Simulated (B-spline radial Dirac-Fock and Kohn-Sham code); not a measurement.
## How the binding energies of Hs⁶²⁺ add up

System: Hs⁶²⁺ in the configuration [Kr] 4d10 (predicted ground configuration); nuclear rms radius 5.9666 fm (A = 269).

Level of theory: multi-electron Dirac-Fock with separately optimised hole states, Breit and Lamb-shift corrections added in first order; a B-spline atomic structure program. Correlation and solid-state effects are left out. Energies are counted from the vacuum level.

All terms are in eV, carry their sign (relaxation lowers the binding energy) and add up to the binding energy; ⟨r⟩ is the mean radius of the orbital in the initial state.

```
subshell  −ε (Koopmans)  relaxation    Breit      QED  binding energy  ⟨r⟩ (bohr)
      1s       177965.9      -86.02  -859.30  -460.88        176559.7       0.011
      2s        38524.7      -36.52  -119.88   -85.62         38282.6       0.043
   2p1/2        37483.8      -43.86  -198.33   -15.32         37226.3       0.034
   2p3/2        28643.7      -33.53   -90.75   -12.72         28506.7       0.047
      3s        12799.9      -11.20   -27.17   -19.95         12741.5       0.113
   3p1/2        12320.6      -12.78   -43.94    -4.18         12259.7       0.105
   3p3/2        10144.4       -9.38   -19.61    -3.89         10111.5       0.126
   3d3/2         9425.5      -12.15   -18.18     1.07               ?       0.108
   3d5/2         9037.6      -11.03   -12.46     0.20          9014.3       0.114
      4s         5749.3       -2.05    -8.77    -6.37          5732.1       0.232
   4p1/2         5523.6       -2.28   -13.79    -1.28          5506.2       0.227
   4p3/2         4814.5       -1.63    -5.92    -1.29          4805.7       0.260
   4d3/2         4471.7       -1.91    -5.42     0.29          4464.7       0.248
   4d5/2         4344.2       -1.67    -3.62     0.02          4338.9       0.256
```

Q: Which binding energy belongs in the row of 3d3/2?

A: 9396.3 eV, the sum of the terms in that row (to rounding).

For the deepest level, K (1s), the Breit terms make up -0.487 % of the binding energy, QED -0.261 % and orbital relaxation -0.049 %.

Spin-orbit splittings: 2p 8719.6 eV, 3p 2148.2 eV, 3d 382.0 eV, 4p 700.5 eV, 4d 125.7 eV.

Going to the tabulated ground configuration of the next ion removes an electron from N5 (4d5/2), computed at 4338.9 eV. NIST lists 4339 ± 15 eV as the ionisation energy of this species (theoretical), +0.06 eV from the computed value, within the stated uncertainty.
